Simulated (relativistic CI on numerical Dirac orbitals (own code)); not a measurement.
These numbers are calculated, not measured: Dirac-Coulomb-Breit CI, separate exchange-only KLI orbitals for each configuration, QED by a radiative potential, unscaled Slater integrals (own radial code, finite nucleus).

The strongest absorption lines from the ground level of an ion, among the configurations computed and to levels below about 111000 eV (vacuum wavelength in Å, gf): 0.1117 (0.008), 0.1130 (0.014), 0.1155 (0.029), 0.1160 (0.013), 0.1213 (0.078), 0.1225 (0.037), 0.1408 (0.37), 0.1465 (0.23).

**Question.** Which ion is it?
A. Md⁹⁹⁺
B. Ta⁷¹⁺
C. Fr⁸⁵⁺
D. Fr⁸³⁺

**Answer.** C. Fr⁸⁵⁺ has 2 electrons and the ground level 1s² ¹S0; the strongest line goes to 1s2p ¹P°1. The pattern of lines fixes the number of electrons, and along that sequence the line energies rise steadily with the charge (about as its square where n changes within one kind of shell, about linearly where n is kept but much faster in heavy ions where fine structure, which grows about as Z⁴, sets the gap, and irregularly where shells cross), which fixes Z. Configurations outside the model, such as inner-shell arrays, can give stronger lines. At this charge energies of transitions that change n are usually good to better than 1 %, and those within a shell (Δn = 0) to a few per cent.

LS names give the leading component of a level, which can be under half, so a name can repeat, a term be missing and a line seem to break the LS rules.

A run of the calculation behind this took 1.5 s of wall time on one thread (processor not recorded).
